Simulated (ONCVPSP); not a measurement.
What one change does to a pseudopotential (actinium (Ac), ONCV)

ONCVPSP 4.0.1 input, shortened (lines: element, Z, core and valence counts, functional; n l f; lmax; l rc ep ncon nbas qcut; lloc lpopt rc5 dvloc0; l nproj debl; icmod fcfact rcfact), PBE, scalar-relativistic:

```
  Ac 89.00   14    3        4      upf
    1    0    2.00
    2    0    2.00
    2    1    6.00
    3    0    2.00
    3    1    6.00
    3    2   10.00
    4    0    2.00
    4    1    6.00
    4    2   10.00
    4    3   14.00
    5    0    2.00
    5    1    6.00
    5    2   10.00
    6    0    2.00
    6    1    6.00
    6    2    1.00
    7    0    2.00
    3
    0    3.70    0.00    4    8    1.40
    1    2.75    0.00    4    8    6.30
    2    3.20    0.00    4    9    2.80
    3    3.95    0.05    4    8    3.00
    4    2    2.35    0.00
    0    2    1.40
    1    1    3.20
    2    1    2.70
    3    2    0.90
    3    1.75    1.45
```

In the f channel the program set the typed energies aside and used 0.001, 0.901 Ha.

Change: p: rc 3.3.

Cutoffs: the cutoffs (Ha) at which the residual kinetic energy of the hardest occupied pseudo-wave falls to 1 and 0.1 mHa per electron; they do not see the model core or the augmentation charge, which bear on the density cutoff. Errors are all-electron minus pseudo energies relative to the spin-unpolarised reference configuration.

What does the change do?

The potential gets softer (10 Ha and 13 Ha → 7.7 Ha and 11 Ha); both files keep a bound ghost (p); the errors of the 3 common tests hardly move. A larger radius leaves more room for a smooth pseudo-wave, so fewer plane waves are needed.

```tsv
quantity	base	changed
cutoff, loose	10 Ha	7.7 Ha
cutoff, tight	13 Ha	11 Ha
loose cutoff by channel	s 2.7 Ha, p 10 Ha, d 3.7 Ha	s 2.7 Ha, p 7.7 Ha, d 3.7 Ha
bound ghosts	p	p
GHOST(+) flags under 300 eV	s at 15.9 eV	s at 15.9 eV
tests with a reliable result	3 of 4	3 of 4
error for 6p6 6d1 7s1, meV [ΔE 6.26 eV]	-2.1	-2.1
error for 6p6 6d1 7s0, meV [ΔE 17.51 eV]	-6.3	-6.3
error for 6p6 6d1 7s1.5, meV [ΔE 2.54 eV]	-0.9	-0.9
s: phases at 3.75 bohr within 0.05 rad from the reference energy up to (Ha; the scan ends near 5)	0.5	0.5
d: phases at 3.25 bohr within 0.05 rad from the reference energy up to (Ha; the scan ends near 5)	1.0	1.0
f: phases at 4.01 bohr within 0.05 rad from the reference energy up to (Ha; the scan ends near 5)	0.3	0.3
rms error of d²Exc/dni dnj with the model core, mHa	0.85	0.80
```

Changed file: The cutoffs count occupied waves only; projector 2 of the f channel, the hardest unoccupied one, needs 22 Ha at the loose tolerance. A true bound ghost makes a file unfit for plane-wave use even where its test errors are small: the radial tests pick states by their node count and pass the ghost by.

Of two timed runs behind this, the shorter needed 4 s of wall time and the longer 4.1 s, on one thread (processor not recorded).
